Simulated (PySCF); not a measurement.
A series of related compounds: `CC#CC(=O)Cl`, C$_{4}$H$_{3}$ClO; SMILES C[C@H](F)C(=O)Cl, C$_{3}$H$_{4}$ClFO; `CCCCC(=O)Cl`, C$_{5}$H$_{9}$ClO.

How the numbers were obtained: structure optimised with PBE0-D3(BJ)/def2-SVP, shielding tensors at PBE0/pcSseg-1 (GIAO), in PySCF 2.14 (non-relativistic Hamiltonian, one conformer, one averaged value for each set of equivalent atoms, no solvent).

Referencing at the same level of theory: $^{35}$Cl (σref 943.27) vs HCl; H2O for $^{17}$O (σref 334.56).

Question: How does the $^{35}$Cl shift change along the series?

Answer: 
| compound | change | δ (ppm) | HOMO–LUMO gap (eV) |
| --- | --- | --- | --- |
| CC#CC(=O)Cl | base | 527 | 6.22 |
| C[C@H](F)C(=O)Cl | propynyl replaced by CH(CH3)F | 426 | 7.48 |
| valeryl chloride | propynyl replaced by nBu | 463 | 7.63 |

Question: How does the $^{17}$O shift change along the series?

Answer: 
| compound | change | δ (ppm) | HOMO–LUMO gap (eV) |
| --- | --- | --- | --- |
| CC#CC(=O)Cl | base | 600.8 | 6.22 |
| C[C@H](F)C(=O)Cl | propynyl replaced by CH(CH3)F | 587.1 | 7.48 |
| valeryl chloride | propynyl replaced by nBu | 587.3 | 7.63 |

Timing: 3 timed runs behind this (PBE0/pcSseg-1 NMR shielding; inputs of 9 to 16 atoms) took 10 to 28 s of wall time each, on one thread of Arm Neoverse V2 or Intel Xeon Platinum 8375C. The hosts were shared, so the times are rough.
